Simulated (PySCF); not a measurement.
One of the candidates below gave these computed data.

All candidates are C6H7FO2.

- UV, first state: lowest singlet excitation: 3.85 eV (322 nm, f = 0.001) [TDDFT PBE0/def2-SVPD]
- NMR, other nuclei: isotropic shieldings of nuclei other than C and H, by class: -366 (1 O), -331 (1 O), 371 (1 F) ppm [GIAO PBE0/pcSseg-1]
- Dipole: 1.59 D [PBE0/def2-SVPD]
- 1H NMR: chemical shifts (computed TMS as zero) by class: 4.60 (1 H), 3.66 (1 H), 2.96 (1 H), 2.89 (1 H), 1.14 (3 H) ppm [GIAO PBE0/pcSseg-1]
- UV, strongest line: among the 6 lowest singlet transitions: S4 at 5.74 eV (216 nm, f = 0.009) [TDDFT PBE0/def2-SVPD]
- 13C NMR: chemical shifts (computed TMS as zero) by class: 215.4 (1 C), 211.3 (1 C), 100.8 (1 C), 55.9 (1 C), 50.0 (1 C), 15.9 (1 C) ppm [GIAO PBE0/pcSseg-1]
- Triplet: lowest triplet excitation (Tamm–Dancoff): 3.31 eV [TDA PBE0/def2-SVPD]
- Polarisability: 72.4 au [PBE0/def2-SVPD]
- Rotational structure: rotational constants A, B, C: 2.178, 1.450, 1.250 GHz [GFN2-xTB]

Electronic properties: PySCF, gas phase, density fitting. Levels stand in brackets. Geometry: GFN2-xTB, one conformer, isolated molecule. NMR values are class means; diastereotopic atoms form classes of their own.

Question: Which candidate is it?
A. `COC1=C[C@@H](F)C=CO1`
B. `C[C@@H]1C(=O)CC(=O)[C@H]1F`
C. `O=C1CC=CO[C@@H]1CF`
D. `CO/C=C(\C)C(F)=C=O`

Answer: B. It is `C[C@@H]1C(=O)CC(=O)[C@H]1F`. Numbering: `[CH3:1][C@@H:2]1[C:3](=[O:4])[CH2:5][C:6](=[O:7])[C@H:8]1[F:9]`. Its formula, C6H7FO2, gives 3 degrees of unsaturation: 1 ring and 2 π bonds in the structure found. 6 carbons fall into 6 classes; from least to most shielded: ketone carbonyl carbon [C3] (215.4 ppm), ketone carbonyl carbon [C6] (211.3 ppm), sp3 C–F carbon [C8] (100.8 ppm), sp3 carbon next to a carbonyl [C2] (55.9 ppm), sp3 carbon next to a carbonyl [C5] (50.0 ppm), methyl carbon [C1] (15.9 ppm). Hydrogen classes from least to most shielded: 1 H on an sp3 C–F carbon, C8 (4.60 ppm), 1 H on an sp3 carbon next to a carbonyl, C5 (3.66 ppm), 1 H on an sp3 carbon next to a carbonyl, C2 (2.96 ppm), 1 H on an sp3 carbon next to a carbonyl, C5 (2.89 ppm), 3 H on a methyl carbon, C1 (1.14 ppm, a mean of values up to 0.9 ppm apart in this geometry). The other shieldings belong to: -366 ppm, ketone oxygen [O7]; -331 ppm, ketone oxygen [O4]; 371 ppm, alkyl fluorine [F9]. S1 is mainly HOMO→LUMO (weight 0.79); the largest Löwdin shares of the orbital it empties are 0.34 on a ketone oxygen, 0.24 on a ketone oxygen, 0.12 on an sp3 carbon next to a carbonyl and 0.08 on a ketone carbonyl carbon, of the orbital it fills 0.26 on a ketone carbonyl carbon, 0.23 on a ketone oxygen, 0.09 on an sp3 carbon next to a carbonyl and 0.09 on a ketone carbonyl carbon. The optimised geometry has point group C1 and is an asymmetric top.

The others, at the same levels:
- `COC1=C[C@@H](F)C=CO1` fails: its computed 13C shifts are 166.4 (1 C), 148.8 (1 C), 111.0 (1 C), 83.8 (1 C), 81.7 (1 C), 54.6 (1 C) ppm, 1H shifts are 6.88 (1 H), 6.02 (1 H), 5.68 (1 H), 4.91 (1 H), 3.89 (3 H) ppm and lowest singlet excitation is 5.54 eV (224 nm, f = 0.031) (against 3.85 eV).
- `CO/C=C(\C)C(F)=C=O` fails: its computed 13C shifts are 287.8 (1 C), 142.3 (1 C), 140.4 (1 C), 102.0 (1 C), 60.8 (1 C), 9.1 (1 C) ppm, 1H shifts are 6.04 (1 H), 3.90 (3 H), 1.59 (3 H) ppm and rotational constant A is 3.624 GHz (against 2.178 GHz).
- `O=C1CC=CO[C@@H]1CF` fails: its computed 13C shifts are 207.2 (1 C), 151.1 (1 C), 101.8 (1 C), 87.1 (1 C), 86.6 (1 C), 39.0 (1 C) ppm, 1H shifts are 6.68 (1 H), 5.90 (1 H), 4.96 (1 H), 4.95 (1 H), 4.68 (1 H), 3.26 (1 H), 2.88 (1 H) ppm and static isotropic polarisability is 74.1 au (against 72.4 au).

Each candidate is one conformer, not necessarily the lowest. The conformers computed, where there is a choice (atom-mapped SMILES and torsion angles):
- `[CH3:1][O:2][C:3]1=[CH:4][C@@H:5]([F:6])[CH:7]=[CH:8][O:9]1`: C1–O2–C3–C4 176°
- `[CH3:1][O:2]/[CH:3]=[C:4](\[CH3:5])[C:6]([F:7])=[C:8]=[O:9]`: C1–O2–C3–C4 -178°, C3–C4–C6–F7 1°
- `[O:1]=[C:2]1[CH2:3][CH:4]=[CH:5][O:6][C@@H:7]1[CH2:8][F:9]`: O6–C7–C8–F9 93°

The conformers of `C[C@@H]1C(=O)CC(=O)[C@H]1F` aren't listed.

Timing: 8 timed runs behind this (inputs of 16 atoms) took 21 s to 1.7 min of wall time each (median 43 s), on one thread of various Arm Neoverse processors. Of these: PBE0/pcSseg-1 NMR shielding (4 runs), 21 to 54 s each; TDDFT PBE0/def2-SVPD (3 runs), 36 s to 1.7 min each. This isn't a like-for-like benchmark. The hosts were shared, so the times are rough.
